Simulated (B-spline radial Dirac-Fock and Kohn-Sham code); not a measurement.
## Ionisation of each subshell: Ra⁶⁸⁺

System: radium as Ra⁶⁸⁺, configuration 1s2 2s2 2p6 3s2 3p6 3d2; nuclear rms radius 5.7211 fm (A = 226).

Model: Dirac-Fock ΔSCF + Breit + QED. Program: a radial B-spline solver. Electron correlation is not included. Energies are counted from the vacuum level.

All terms are in eV, carry their sign (relaxation lowers the binding energy) and add up to the binding energy; ⟨r⟩ is the mean radius of the orbital in the initial state.

```tsv
subshell	−ε (Koopmans)	relaxation	Gaunt	retardation	self-energy	vacuum polarisation	binding energy	⟨r⟩ (bohr)
K	110078.9	-42.82	-457.19	43.94	-286.15	67.03	109403.7	0.015
L1	24657.5	-11.07	-54.66	4.03	-46.25	10.34	24559.9	0.060
L2	23951.3	-14.59	-88.80	7.69	-3.37	1.04	23853.3	0.049
L3	20827.8	-11.30	-56.56	12.61	-4.40	-0.29	20767.8	0.058
M1	9532.0	-1.50	-13.23	1.28	-12.17	2.68	9509.1	0.149
M2	9239.0	-1.91	-21.51	2.08	-1.35	0.32	9216.6	0.140
M3	8430.2	-1.43	-14.00	3.58	-1.46	-0.08	8416.8	0.154
M4,5	7980.3	-1.95	-7.62	1.48	0.28	-0.09	7972.5	0.136
```

For the deepest level, K (1s), the Breit terms make up -0.378 % of the binding energy, QED -0.200 % and orbital relaxation -0.039 %.

Going to the tabulated ground configuration of the next ion removes an electron from M4,5 (3d), computed at 7972.5 eV. NIST lists 8080 ± 50 eV as the ionisation energy of this species (theoretical), +107.55 eV from the computed value. Where a p, d or f shell is open in either ion the computed value averages over both j values and all terms, while the table refers to the lowest levels; that difference holds spin-orbit splitting (largest in heavy or highly charged ions), term energies where several electrons share open shells, and correlation, and it can reach 10 % or more.
